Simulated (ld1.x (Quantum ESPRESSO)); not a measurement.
# Building the TM potential for O (Z = 8) (PW91, scalar-relativistic).

| Property | Result |
| --- | --- |
| Element | O |
| Generator | ld1.x (Quantum ESPRESSO) 7.5 |
| Type | norm-conserving Troullier–Martins (Kleinman–Bylander form) |
| Functional | PW91 |
| Relativity | scalar-relativistic |
| Frozen core | [He] |
| Valence charge | 6 |
| Reference configuration | 2s1.5 2p4.5 |
| Partial waves | 2p (bound): rc 1.75 bohr; 3d channel at 0.25 Ry: rc 1.40 bohr; 2s (bound): rc 0.70 bohr |
| Local potential | the s channel |
| Core correction | Bessel-smoothed model core inside 0.55 bohr |

(1) Estimate the cutoffs (Ry, on a coarse ladder) from which the occupation-weighted sum of valence levels, in a spherical-Bessel basis at the reference potential, stays within 10 and 1 mRy of its value at 400 Ry.

(2) What does a ghost test show?

(3) Which valence shell sets the plane-wave cutoff?

(4) Tests: 2s2 2p4; 2s2 2p3; 2s2 2p2; 2s2 2p0; 2s1 2p5; 2s2 2p3.5; 2s2 2p4.3. Which has the largest error in its energy relative to the reference configuration, and how large is it?

## Answers

(1) 80 Ry and 180 Ry.

(2) No extra level below or beside the all-electron valence levels (p, d, s, f tested).

(3) 2s: its level needs 180 Ry to come within 1 mRy, against 50 Ry for 2p.

(4) 2s2 2p0, with +4614 meV (all-electron minus pseudo) on +173.82 eV.

Run time: the run behind this took 1.1 s (wall time) on one thread (processor not recorded).
